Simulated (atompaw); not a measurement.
**LDA (PW92) PAW (atompaw) dataset for Mg, scalar-relativistic all-electron reference.**

* Element: Mg
* Generator: atompaw 4.2.0.5
* Type: PAW
* Functional: LDA (PW92)
* Relativity: scalar-relativistic
* Frozen core: [He]
* Valence charge: 10
* Reference configuration: 2s2 2p6 3s1.75 3p0 (charge +0.25)
* Partial waves: 2s (bound): rc 0.85 bohr; 3s (bound): rc 1.50 bohr; 2p (bound): rc 0.65 bohr; 3p (bound, empty): rc 1.50 bohr
* Local potential: bessel scheme, radius 1.00 bohr
* Core correction: smooth core density matched at 0.85 bohr
* Augmentation charge: besselshape compensation charge, radius 1.35 bohr; PAW radius 1.50 bohr; waves and projectors: custom rrkj gramschmidtortho

All-electron outer shells of the reference configuration (LDA (PW92), scalar-relativistic, ld1.x):

```
shell  level (eV)  outermost node (bohr)  outermost maximum (bohr)
   1s    -1255.51                      –                      0.09
   2s      -81.36                   0.18                      0.55
   2p      -48.79                      –                      0.48
   3s       -6.37                   0.90                      2.47
   3p       -2.69                   0.95                      3.29
```

**Question.** Does this generation succeed?

**Answer.** No. atompaw 4.2.0.5 stopped with "atompaw: The overlap operator has at least one negative eigenvalue!": the overlap operator built from these waves and projectors is not positive definite.

Run time: the atompaw run behind this lasted 0.78 s of wall time on one thread (processor not recorded).
